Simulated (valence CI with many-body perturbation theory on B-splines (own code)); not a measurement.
Values are calculated unless marked as measured or tabulated.
Rg⁴⁸⁺: what the settings do

Level of theory: relativistic CI+MBPT: three valence electrons over a frozen Dirac-Fock core [Kr] 4d10 4f14, radial functions for each j: 6 s, 6 p, 5 d, 3 f, 1 g, with the one-electron correlation potential Σ1, the two-electron term Σ2, the three-electron term Σ3, Breit, model QED; selected CI, second order for the rest, scaled by the run's own slope (own B-spline code, finite nucleus).

No measured spectrum was set against this ion. As an estimate, large intervals hold to a few tenths of a per cent, small ones and those within an open d or f shell to about a per cent. The list stops below the first excitations out of the core. The start configuration was taken from a lighter ion of the sequence.

The reference run has the lowest level (5s^2 5p1/2) J=1/2 and an ionisation energy of 2268.52 eV. Its largest variational space holds 1661 state functions.

Levels are named by their leading jj configuration (3d3/2^4 stands for four electrons in 3d with j = 3/2), which in mixed levels can hold well under half, so a name can repeat and another be missing. Letters in brackets count levels of one name in rising energy.

Changed runs:
A. scale of Σ1 1 → 0; scale of Σ2 1 → 0; three-electron term on → off
B. logarithmic knot step 0.27 → 0.2
C. core polarisation of operators on → off
D. logarithmic knot step 0.27 → 1.1 (bad on purpose)

Excitation energies of the reference run in cm⁻¹, and shifts in cm⁻¹:

```
                     Level  Reference       A        B  C       D
        (5s 5p1/2^2) J=1/2     893890    +306     +4.7  0   -4301
        (5s^2 5p3/2) J=3/2    2082380  -12723     +3.8  0  +12700
(5s 5p1/2 5p3/2) J=3/2 [a]    2876510  -19754     +8.2  0   +8460
    (5s 5p1/2 5p3/2) J=5/2    2938980  -15485     +8.4  0   +8387
(5s 5p1/2 5p3/2) J=3/2 [b]    3012790   -8381     +8.4  0   +8101
    (5s 5p1/2 5p3/2) J=1/2    3017800   -4771     +8.5  0   +8249
    Ionisation energy (eV)    2268.52   -4.27  +0.0033  0   +0.31
```

No effect on these energies: C.

Timing: 5 timed runs behind this took 34 to 83 s of wall time each (median 60 s), on one thread of Arm Neoverse V2. The hosts were shared with other jobs.
